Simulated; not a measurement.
Computed with an electronic-structure code on PBE0-D4/def2-TZVP structures; ΔE is electronic, products minus reactants. CCSD(T)/CBS is the MP2 limit (def2-TZVPP, def2-QZVPP) plus CCSD(T) − MP2 in def2-TZVPP, frozen cores. DFT in def2-TZVPP. B3LYP here is the variant with VWN-RPA as its local correlation; programs differ in this. Each species was taken in one conformer, which may not be the lowest.

Reaction (redistribution): `N[SiH]([SiH3])CCl` + `O=CBO[SiH3]` → `[SiH3]BO[SiH3]` + `N[SiH](C=O)CCl`

```tsv
level	ΔE (kcal/mol)	difference from CCSD(T)/CBS
PBE-D4	7.9	0.0
PBE0-D4	8.3	0.4
B3LYP-D4	7.5	-0.4
ωB97X-V	7.7	-0.2
ωB97M-V	7.7	-0.2
B2PLYP	6.9	-1.0
PBE	7.1	-0.8
r2SCAN	7.5	-0.4
B3LYP	6.1	-1.8
HF/def2-TZVPP	6.1	-1.8
MP2/def2-TZVPP	8.1	0.2
SCS-MP2/def2-TZVPP	7.6	-0.3
CCSD(T)/def2-TZVPP	7.7	-0.2
MP2/def2-QZVPP	8.2	0.3
SCS-MP2/def2-QZVPP	7.6	-0.3
HF/CBS(def2)	6.0	-1.9
CCSD(T)/CBS	7.9	0
```

Largest T1 diagnostic among the species: 0.015.

The D4 term adds +1.3 kcal/mol with B3LYP and +0.7 kcal/mol with PBE0; it sums over pairs of atoms, weighted by their polarisabilities, and B3LYP, whose exchange is more repulsive, gets the larger term. In def2-TZVPP, CCSD(T) changes the Hartree–Fock value by +1.7 kcal/mol (the triples alone add +0.3 kcal/mol) and MP2 changes it by +2.0 kcal/mol.

CCSD(T)/CBS has its own doubt, a few kJ/mol and more with outer-core shells, so smaller differences from it don't rank the levels.

Wall times of runs on species here (10 to 13 atoms): PBE0-D4/def2-TZVPP single point (4 runs), 2 to 4.3 s each on 2 to 4 threads, plus one NVIDIA H100 GPU for one of the runs; PBE0-D4/def2-TZVP vibrational analysis (2 runs), 1.9 to 3.1 min each on 2 to 4 threads. They ran on various AMD EPYC and Arm Neoverse processors (where recorded). Some hosts and some GPUs were shared, so the times are rough. The program was a development build.
